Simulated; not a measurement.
All-electron atom: U in [Rn] 5f3 6d1 7s2. Method: Dirac Kohn-Sham, PBE, spin-unpolarised, spherical densities, finite nucleus; open shells fill j = l - 1/2 first; Fermi nuclear charge, rms radius 5.8571 fm; computed with a radial shooting solver on a logarithmic mesh with Libxc functionals.

Normalised radial functions P(r) = r R(r) (large component), r in bohr:

r	6p3/2	5f5/2
0.001036	0.0013	0.0000
0.001427	0.0023	0.0000
0.001965	0.0040	0.0000
0.002706	0.0071	0.0000
0.003727	0.0123	0.0000
0.005132	0.0211	0.0000
0.007124	0.0355	0.0000
0.009811	0.0569	0.0001
0.01351	0.0864	0.0004
0.01861	0.1213	0.0011
0.02562	0.1507	0.0033
0.03529	0.1519	0.0094
0.0486	0.0944	0.0246
0.06692	-0.0336	0.0597
0.09216	-0.1775	0.1292
0.1269	-0.2001	0.2409
0.1748	-0.0006	0.3679
0.2407	0.2652	0.4234
0.3315	0.2267	0.2917
0.4565	-0.1856	-0.0625
0.6286	-0.4538	-0.5096
0.8657	-0.1096	-0.8183
1.202	0.5591	-0.8511
1.655	0.8606	-0.6727
2.279	0.6607	-0.4284
3.139	0.3066	-0.2276
4.322	0.0863	-0.1030
5.952	0.0131	-0.0376
8.197	0.0009	-0.0102
11.29	0.0000	-0.0018

6p3/2: eigenvalue -20.816 eV, 4 radial nodes at r = 0.0623, 0.175, 0.402, 0.915 bohr, <r> = 1.90 bohr, 90 % of the charge inside 2.75 bohr. 5f5/2: eigenvalue -3.380 eV, 1 radial node at r = 0.436 bohr, <r> = 1.49 bohr, 90 % of the charge inside 2.45 bohr.

Cost: the run behind this needed 0.21 s of wall time on one thread of Arm Neoverse V2. The host was shared with other jobs, which can slow a run.
